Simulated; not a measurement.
Reaction (redistribution): `C=C(F)BS` + `[AlH2][SiH2]S` → `SBS` + `C=C(F)[SiH2][AlH2]`

Program: an electronic-structure code. Geometries: PBE0-D4/def2-TZVP. ΔE: electronic, gas phase. CBS: MP2 limit from def2 TZ/QZ plus the TZ coupled-cluster correction, frozen cores. Functionals use def2-TZVPP. One conformer a species, not always the lowest.

`C=C(F)BS`:

Cartesian coordinates in Å:
```
C 0.167 0.166 1.707
C -0.370 0.343 0.503
F -1.482 1.105 0.403
B 0.191 -0.266 -0.799
S -0.645 0.066 -2.329
H 1.056 -0.442 1.802
H -0.260 0.612 2.598
H 1.168 -0.944 -0.760
H 0.174 -0.640 -3.125
```

`[AlH2][SiH2]S`:

Cartesian coordinates in Å:
```
Al -0.625 0.208 -1.702
Si -0.129 -0.279 0.656
S 1.779 0.603 1.099
H 0.396 1.039 -2.587
H -1.982 -0.318 -2.337
H -0.091 -1.748 0.919
H -1.176 0.275 1.565
H 1.826 0.219 2.387
```

`SBS`:

Cartesian coordinates in Å:
```
S -0.871 -0.927 1.302
B -0.175 0.333 0.250
S 0.810 -0.056 -1.190
H -0.415 -2.015 0.655
H -0.402 1.459 0.559
H 1.053 1.207 -1.575
```

`C=C(F)[SiH2][AlH2]`:

Cartesian coordinates in Å:
```
C -0.522 1.293 -1.274
C -0.753 -0.007 -1.170
F -1.504 -0.608 -2.124
Si -0.146 -1.164 0.189
Al 1.201 0.035 1.857
H 0.074 1.799 -0.526
H -0.919 1.874 -2.100
H -1.342 -1.809 0.805
H 0.629 -2.262 -0.461
H 1.463 1.596 1.711
H 1.819 -0.746 3.093
```

| level | ΔE (eV) |
| --- | --- |
| PBE0-D4 | 0.12 |
| SCS-MP2/def2-QZVPP | 0.12 |

What does CCSD(T)/CBS give? (Estimate.)

The program gave: +0.11 eV. The listed levels differ from it by 0.01, 0.01 eV.

Largest T1 diagnostic among the species: 0.014.

In def2-TZVPP, CCSD(T) changes the Hartree–Fock value by −0.11 eV (the triples alone add −0.02 eV) and MP2 changes it by −0.11 eV.

CCSD(T)/CBS has its own doubt, a few kJ/mol and more with outer-core shells, so smaller differences from it don't rank the levels.

Wall times of runs on species here (6 to 11 atoms): PBE0-D4/def2-TZVPP single point (4 runs), 2.2 to 4.3 s each on 2 to 4 threads; MP2/def2-QZVPP single point (4 runs), 11 to 33 s each on 2 to 4 threads; PBE0-D4/def2-TZVP relaxation (4 runs), 17 s to 2.4 min each on 2 to 4 threads; CCSD(T)/def2-TZVPP single point (4 runs), 14 s to 2.7 min each on 2 to 4 threads; PBE0-D4/def2-TZVP vibrational analysis (3 runs), 46 s to 2.9 min each on 2 threads. The processor was Arm Neoverse V1 (where recorded). Some hosts were shared, so the times are rough. The program was a development build.
